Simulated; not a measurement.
The gradient vanishes at this geometry of stibine (point group C3v).

```xyz
4

Sb     0.1393    -0.0282     0.7249
H     -0.9286    -1.0901    -0.1148
H     -0.5354     1.3296    -0.0964
H      1.3247    -0.2114    -0.5136
```
Charge 0, spin multiplicity 1.

Problem. A frequency calculation with PBE-D3(BJ)/def2-TZVP with def2 ECPs, restricted follows. What does it show?

Solution. Minimum. Modes (cm⁻¹): 775, 811, 811, 1885, 1896, 1896. The finite-difference Hessian keeps the D3 coordination weights fixed.
